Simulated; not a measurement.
Starting geometry of a relaxation: C3H5Al (intended: SMILES [AlH2][C]1=CC1), unrefined distance-geometry conformer 5.

```xyz
9

Al    -1.5528     1.1869    -0.1680
C      0.0356     0.0266    -0.0145
C      1.3817     0.0283    -0.0578
C      0.7205    -1.2798     0.1938
H     -2.6992     0.7816    -1.2293
H     -1.8050     2.3883     0.8738
H      2.3303     0.5367    -0.1778
H      0.7851    -1.6834     1.2316
H      0.8038    -1.9852    -0.6518
```
Charge 0, spin multiplicity 1.

Method: PBE/def2-TZVP, restricted.

After 25 energy evaluations the energy has fallen by 19.88 kJ/mol and the intended bonds are there. The end point (Cs): minimum.

Final geometry:
```xyz
9

Al    -1.5602     1.1359    -0.1355
C      0.0554     0.0981     0.0175
C      1.3569     0.0590     0.2123
C      0.7626    -1.2810     0.0009
H     -2.9475     0.4047    -0.4173
H     -1.4690     2.7203     0.0252
H      2.2687     0.6187     0.4017
H      0.6286    -1.9595     0.8520
H      0.9045    -1.7964    -0.9568
```

The multiplicity was held at 1; other spin states were not compared, and one may lie lower. Bonds are judged by distance (1.2 times the sum of covalent radii, 1.32 for bridging hydrogen, 1.5 where pieces are held stiffly; atoms across a flat four-ring of two O, N, S or halogen bridges, and doubly bridged s-block atoms, are not joined).
